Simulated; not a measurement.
Someone proposes this structure and relaxes it. OsC, multiplicity 7.

```xyz
2

Os    -0.0105     0.0307    -1.1229
C      0.0105    -0.0307     1.1229
```
Charge 0, spin multiplicity 7.

The numbers are results of PBE/def2-TZVP with def2 ECPs, unrestricted as run, not measurements.

After 6 energy evaluations the energy has fallen by 21.2 kcal/mol and the intended bonds are there. The end point (C∞v): minimum.

Final geometry:
```xyz
2

Os    -0.0086     0.0252    -0.9212
C      0.0086    -0.0252     0.9212
```

At this level the state lies 100.3 kcal/mol above the end found at multiplicity 3. At the end point <S²> = 12.01. Spin–orbit coupling is left out, which matters for heavy atoms. Bonds are judged by distance (1.2 times the sum of covalent radii, 1.32 for bridging hydrogen, 1.5 where pieces are held stiffly; atoms across a flat four-ring of two O, N, S or halogen bridges, and doubly bridged s-block atoms, are not joined).
